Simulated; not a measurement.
Rf3+, configuration [Rn] 5f14 7s0.5 7p0.5 (fractional occupations, a model configuration).

Method: scalar-relativistic Kohn-Sham, PBEsol, spin-polarised, spherical densities, finite nucleus; open shells are filled with parallel spins first (spin-orbit coupling, left out, can overturn this in heavy ions); Fermi nuclear charge, rms radius 5.95 fm (estimated from 0.836 A^(1/3) + 0.57 fm); computed with a radial shooting solver on a logarithmic mesh with Libxc functionals.

Energy parts (hartree):
| part | energy |
|---|---|
| total | -38450.4182 |
| kinetic | 48082.9599 |
| electron-nucleus | -99871.3867 |
| Hartree | 13921.1333 |
| exchange-correlation | -583.1247 |

Orbitals (lengths in bohr, moments of r in powers of bohr; <r^-3> diverges for s and p1/2):
| orbital | occ. | eigenvalue (hartree) | <r^-3> | <r> |
|---|---|---|---|---|
| 1s up | 1 | -5792.650 | - | 0.01124 |
| 1s down | 1 | -5792.650 | - | 0.01124 |
| 2s up | 1 | -1139.206 | - | 0.04713 |
| 2s down | 1 | -1139.205 | - | 0.04713 |
| 2p up | 3 | -898.0965 | 81630 | 0.04577 |
| 2p down | 3 | -898.0962 | 81630 | 0.04577 |
| 3s up | 1 | -299.3213 | - | 0.1222 |
| 3s down | 1 | -299.3211 | - | 0.1222 |
| 3p up | 3 | -234.1634 | 20800 | 0.1295 |
| 3p down | 3 | -234.1632 | 20800 | 0.1295 |
| 3d up | 5 | -188.1050 | 2028 | 0.1187 |
| 3d down | 5 | -188.1049 | 2028 | 0.1187 |
| 4s up | 1 | -82.33682 | - | 0.2616 |
| 4s down | 1 | -82.33649 | - | 0.2616 |
| 4p up | 3 | -61.17093 | 5828 | 0.2876 |
| 4p down | 3 | -61.17056 | 5828 | 0.2876 |
| 4d up | 5 | -43.61991 | 529.7 | 0.2970 |
| 4d down | 5 | -43.61952 | 529.7 | 0.2970 |
| 4f up | 7 | -26.33134 | 123.3 | 0.2851 |
| 4f down | 7 | -26.33100 | 123.3 | 0.2851 |
| 5s up | 1 | -20.32456 | - | 0.5252 |
| 5s down | 1 | -20.32407 | - | 0.5252 |
| 5p up | 3 | -13.44219 | 1560 | 0.5997 |
| 5p down | 3 | -13.44169 | 1560 | 0.5997 |
| 5d up | 5 | -7.30817 | 120.6 | 0.6882 |
| 5d down | 5 | -7.30742 | 120.6 | 0.6882 |
| 6s up | 1 | -3.92170 | - | 1.138 |
| 6s down | 1 | -3.91894 | - | 1.137 |
| 6p up | 3 | -2.29470 | 248.9 | 1.433 |
| 6p down | 3 | -2.28790 | 250.7 | 1.428 |
| 5f up | 7 | -1.72406 | 16.46 | 0.9337 |
| 5f down | 7 | -1.72192 | 16.49 | 0.9319 |
| 7s up | 0.5 | -1.06470 | - | 2.694 |
| 7s down | 0 | -1.02655 | - | 2.663 |
| 7p up | 0.5 | -0.74095 | 40.87 | 3.432 |

The highest occupied level is 7p up at -20.162 eV. The configuration is held as typed, so some empty levels lie below it. The electron density at the nucleus is 1.948e+07 e/bohr^3 (large components only). Summed over all electrons, <r^2> = 53.58 bohr^2, which gives a Langevin (diamagnetic) susceptibility term of -42.4 x 10^-6 cm^3/mol. Spin moment in Bohr magnetons: 1. The spin density at the nucleus is 416.0 e/bohr^3 (1s 0.9, 2s 0.5, 3s 0.3, 4s -0.1, 5s 0.5, 6s -5.7, 7s 419.6).

Timing: the run behind this took 0.51 s of wall time on one thread (processor not recorded).
